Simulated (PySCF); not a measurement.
**Spin–spin couplings to the heavy atom in `C[S][SnH2][NH2]`, CH7NSSn**

Geometry:
| atom | x (Å) | y (Å) | z (Å) |
| --- | --- | --- | --- |
| C1 | -2.259 | -0.007 | 0.204 |
| S2 | -0.948 | 1.175 | 0.663 |
| Sn3 | 0.967 | -0.099 | -0.087 |
| N4 | 2.578 | 1.072 | 0.372 |
| H5 | -2.287 | -0.192 | -0.879 |
| H6 | -2.157 | -0.962 | 0.741 |
| H7 | -3.212 | 0.453 | 0.500 |
| H8 | 1.087 | -1.565 | 0.798 |
| H9 | 0.786 | -0.429 | -1.773 |
| H10 | 3.364 | 0.921 | -0.259 |
| H11 | 2.341 | 2.062 | 0.314 |

Method: indirect couplings at PBE0/pcJ-1 (dyall-v2z on Sn, pcJ-1 with s functions decontracted on S), no solvent, finite nuclei, structure from PBE0-D3(BJ)/def2-SVP; PySCF integrals, density fitting.

Non-relativistic values:
```tsv
coupling	atoms	J (Hz)
1J(119Sn,33S)	Sn3 – S2	199.6
1J(119Sn,15N)	Sn3 – N4	-44.6
1J(119Sn,1H)	Sn3 – H8/H9	-1646.8
2J(119Sn,13C)	Sn3 – C1	11.0
2J(119Sn,1H)	Sn3 – H10/H11	24.3
3J(119Sn,1H)	Sn3 – H5/H6/H7	-46.2
```

Q: What do two-component X2C with spin–orbit coupling give?

A: 
```json
{"coupling": "1J(119Sn,33S)", "atoms": "Sn3 – S2", "with spin–orbit (Hz)": "279.0"}
{"coupling": "1J(119Sn,15N)", "atoms": "Sn3 – N4", "with spin–orbit (Hz)": "-115.3"}
{"coupling": "1J(119Sn,1H)", "atoms": "Sn3 – H8/H9", "with spin–orbit (Hz)": "-2145.6"}
{"coupling": "2J(119Sn,13C)", "atoms": "Sn3 – C1", "with spin–orbit (Hz)": "14.9"}
{"coupling": "2J(119Sn,1H)", "atoms": "Sn3 – H10/H11", "with spin–orbit (Hz)": "29.3"}
{"coupling": "3J(119Sn,1H)", "atoms": "Sn3 – H5/H6/H7", "with spin–orbit (Hz)": "-67.1"}
```

The largest listed coupling, 1J(119Sn,1H), ends at 1.30 times its non-relativistic value. Couplings to S carry a basis uncertainty of about 7 % in this double-zeta set. Equivalent partners are averaged, as under fast rotation. In the static structure 2J(119Sn,1H) spreads over 16.6, 42.0 Hz. In the static structure 3J(119Sn,1H) spreads over -24.2, -26.8, -150.4 Hz.

Of two timed runs behind this (inputs of 11 atoms), the shorter needed 2.2 min of wall time and the longer 2.9 min, on one thread of Arm Neoverse V2. The hosts were shared with other jobs.
